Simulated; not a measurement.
Reactions of C₂H₇InS, SMILES `C[CH2][InH][SH]`.

Gas-phase electronic energies from the program, PBE0-D4/def2-TZVP geometries. CBS: MP2 limit from def2 TZ/QZ plus the TZ coupled-cluster correction, frozen cores. This one scheme is used for every species. DFT in def2-TZVPP. B3LYP here is the variant with VWN-RPA as its local correlation; programs differ in this. def2 core potentials past Kr. For Br, In outer-core shells are correlated without core-valence functions, which leaves a few kJ/mol of doubt a bond. Scalar relativity is left out up to krypton. One conformer a species, not always the lowest. Close contacts that the SMILES don't draw, and that count in the energies: In···F 2.64 Å in `FC[CH2][InH][SH]`.

```tsv
reaction	HF/CBS(def2) (kJ/mol)	PBE0-D4 (kJ/mol)	B3LYP-D4 (kJ/mol)	CCSD(T)/CBS(def2) (kJ/mol)
`C[CH2][InH][SH]` + `O[SiH3]` → `C[CH2][InH][O][SiH3]` + H₂S	37	46	35	35
`C[CH2][InH][SH]` + H₂O → `[OH][InH][SH]` + `CC`	-75	-53	-61	-55
`C[CH2][InH][SH]` → `[SH][InH2]` + `C=C`	81	136	114	127
`C[CH2][InH][SH]` + H₂O → `C[CH2][InH][OH]` + H₂S	65	74	64	67
`C[CH2][InH][SH]` + `[NH2][InH][Br]` → `C[CH2][In]([NH2])[SH]` + `[Br][InH2]`	3	6	5	6
`C[CH2][InH][SH]` → `[CH3][In]([CH3])[SH]`	-35	-35	-36	-40
`C[CH2][InH][SH]` + CH₄ → `[CH3][InH][SH]` + `CC`	-15	-4	-3	-1
`C[CH2][InH][SH]` + `CF` → `FC[CH2][InH][SH]` + CH₄	-33	-36	-36	-39
`C[CH2][InH][SH]` + `FB(F)O[SiH3]` → `C[CH2][InH][O][SiH3]` + `FB(F)S`	131	111	109	107
`C[CH2][InH][SH]` + `CC(C)S[SiH3]` → `C[CH2][InH][CH](C)C` + `[SiH3]SS`	162	150	147	149
```

Largest T1 diagnostic: 0.016, for `[OH][InH][SH]`.

Wall times of runs on species here (3 to 19 atoms): PBE0-D4/def2-TZVPP single point (23 runs), 0.2 to 4.3 s each on 2 to 4 threads, plus one NVIDIA H100 GPU for 4 of the runs; PBE0-D4/def2-TZVP vibrational analysis (19 runs), 0.8 s to 3.7 min each on 2 to 4 threads, plus one NVIDIA H100 GPU for one of the runs. They ran on various AMD EPYC, Arm Neoverse and Intel Xeon processors (where recorded). Some hosts and some GPUs were shared, so the times are rough. The program was a development build.
